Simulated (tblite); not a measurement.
H₄As₂F₄Ga₂, singlet, geometry from GFN2-xTB (such geometries of metal compounds can be far from the true shape); GFN1-xTB in tblite 0.6.0.

Here is a job for tblite.
```
$ tblite run mol.xyz --method gfn1 --charge 0 --spin 0 --spin-polarized --json tblite.json --no-restart

# file mol.xyz
12

Ga     1.26531324     1.17305256     0.54146804
Ga    -0.96081441    -1.08955435    -0.41090801
As     0.32204040     3.33058346     0.07443057
H     -0.22281434     3.36374378     1.48172250
H     -0.90975277     2.61474262    -0.38571392
F      2.73892581     0.41405079     1.17682113
F      0.72150626    -0.11475080    -1.06864127
As    -0.84601771    -3.47434229    -0.41827585
H     -1.55210633    -3.47678547     0.91491276
H      0.47260851    -3.35986031     0.28907711
F     -0.19809595    -0.14818381     1.27370445
F     -2.14413035     0.18374569    -0.82638047
```

Output, abridged:

```
xTB calculator
 | screened Coulomb repulsion
 | Coulomb electrostatics
 |  * isotropic Klopman-Ohno-Mataga-Nishimoto electrostatics
 |  * onsite third-order electrostatics
 | DFT-D3(BJ) dispersion correction
 | Interactions (1)
 | [1] spin polarization

halogen bonding energy    0.0000000000000E+00 Eh
repulsion energy          3.7120156223435E-02 Eh
dispersion energy        -5.0367274468499E-03 Eh
interaction energy        0.0000000000000E+00 Eh
number of electrons       4.8000000000000E+01 e
integral cutoff           4.0000000000000E+01 bohr

------------------------------------------------------------
  cycle        total energy    energy error   density error
------------------------------------------------------------
      1     -29.69208447220  -2.9724168E+01   3.0658299E-01
      2     -29.20270705542   4.8937742E-01   3.6857988E-01
      3     -30.31636042706  -1.1136534E+00   1.1755980E-01
      4     -30.32884798247  -1.2487555E-02   5.3341874E-02
      5     -30.29381888306   3.5029099E-02   7.2209057E-02
      6     -30.33718861529  -4.3369732E-02   3.1557114E-02
      7     -30.34482263897  -7.6340237E-03   5.8277298E-03
      8     -30.34508766829  -2.6502932E-04   4.0962389E-04
      9     -30.34508786220  -1.9391296E-07   2.4348771E-04
     10     -30.34508796763  -1.0543199E-07   1.9585663E-04
     11     -30.34508823216  -2.6452241E-07   4.5526762E-05
     12     -30.34508824717  -1.5017459E-08   3.5321560E-06
------------------------------------------------------------

electronic energy        -3.0377171675951E+01 Eh
total energy             -3.0345088247174E+01 Eh

Post processing:
 | Mayer-Wiberg bond orders

[Info] JSON dump of results written to 'tblite.json'
```
